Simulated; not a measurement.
`B[N](C)[ZnH]` + `NC[SiH3]` → `N[CH]([SiH3])[ZnH]` + `BNC`  (formal exchange of groups at a Zn–N bond)

Gas-phase electronic energies from the program, PBE0-D4/def2-TZVP geometries. CCSD(T)/CBS adds triple-zeta CCSD(T) − MP2 to the extrapolated MP2 energy (def2 sets, frozen cores). Functionals use def2-TZVPP. Scalar relativity is left out up to krypton. One conformer a species, not always the lowest.

CCSD(T)/CBS gives +0.50 eV.

**Question.** Another level gave +0.43 eV. Which?
A. CCSD/def2-TZVPP
B. PBE0/def2-TZVPP
C. HF/def2-TZVPP
D. PBE-D4/def2-TZVPP

**Answer.** B. PBE0 0.43, HF/def2-TZVPP 0.61, CCSD/def2-TZVPP 0.55, PBE-D4 0.37 eV.

Largest T1 diagnostic among the species: 0.016.

In def2-TZVPP, CCSD(T) changes the Hartree–Fock value by −0.07 eV (the triples alone add −0.01 eV) and MP2 changes it by −0.07 eV. From PBE to PBE0 (25 % exact exchange), in def2-TZVPP and without D4, ΔE moves by +0.06 eV.

CCSD(T)/CBS has its own doubt, a few kJ/mol, so smaller differences from it don't rank the levels.

Wall-clock times of runs on species here (9 to 11 atoms): PBE-D4/def2-TZVPP single point (4 runs), 0.9 to 3 s each; PBE0-D4/def2-TZVP vibrational analysis (2 runs), 28 to 81 s each. They ran on 2 to 4 threads of various AMD EPYC and Arm Neoverse processors. The hosts were shared with other jobs. The program was a development build.
